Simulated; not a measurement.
CH7NSSi, closed shell: a trajectory.

The input file, in.yaml:

```yaml
crystal:
  periodic: [false, false, false]
  atoms:
    - {symbol: Si, position_ang: [-0.280520, 0.513813, -0.264492]}
    - {symbol: N, position_ang: [1.231050, 1.120843, 0.270043]}
    - {symbol: S, position_ang: [-0.361620, -0.163735, -2.309226]}
    - {symbol: H, position_ang: [0.488871, -1.188634, -2.128663]}
    - {symbol: H, position_ang: [-1.259968, 1.628831, -0.299657]}
    - {symbol: C, position_ang: [-0.776594, -0.851940, 0.898537]}
    - {symbol: H, position_ang: [1.911064, 0.487788, 0.660056]}
    - {symbol: H, position_ang: [1.684608, 1.864233, -0.236932]}
    - {symbol: H, position_ang: [-0.820135, -0.485724, 1.927085]}
    - {symbol: H, position_ang: [-0.060848, -1.677822, 0.858780]}
    - {symbol: H, position_ang: [-1.756009, -1.247753, 0.624571]}
basis:
  gaussian: {orbitals: def2-SVP}
hamiltonian: {xc: pbe0, dispersion: d4}
md: {n_steps: 30, timestep: 0.5, temperature: 300, ensemble: nvt_nose_hoover, seed: 83, temp: 10, initial_velocities: maxwell_boltzmann}
```

Run by:

```bash
dft run in.yaml --threads 4 --pin off --events-out ev --progress --plain --max-ram 9574MiB
```

Output of the program:

```
Error: YAML parse error: error: line 18 column 89: unknown field `temp`, expected one of timestep, n_steps, ensemble, temperature, temperature_schedule, friction, pressure, stress_2d, fix_cell, beads, quantum_up_to, nose_hoover, initial_velocities, initial_site_velocities, seed, constraints, density_extrapolation, masses
  --> <input>:18:66
   |
16 | …ef2-SVP}
17 | …dispersion: d4}
18 | …ep: 0.5, temperature: 300, ensemble: nvt_nose_hoover, seed: 83, temp: 10, initial_velocities: maxwell_boltzmann}
   |                                                                  ^ unknown field `temp`, expected one of timestep, n_steps, ensemble, temperature, temperature_schedule, friction, pressure, stress_2d, fix_cell, beads, quantum_up_to, nose_hoover, initial_velocities, initial_site_velocities, seed, constraints, density_extrapolation, masses
```

Hardware: 4 CPU threads of an Intel Xeon 6975P-C, shared host. Wall time about 0.05 s.


The program refused the input. The block holds a key that the program does not know.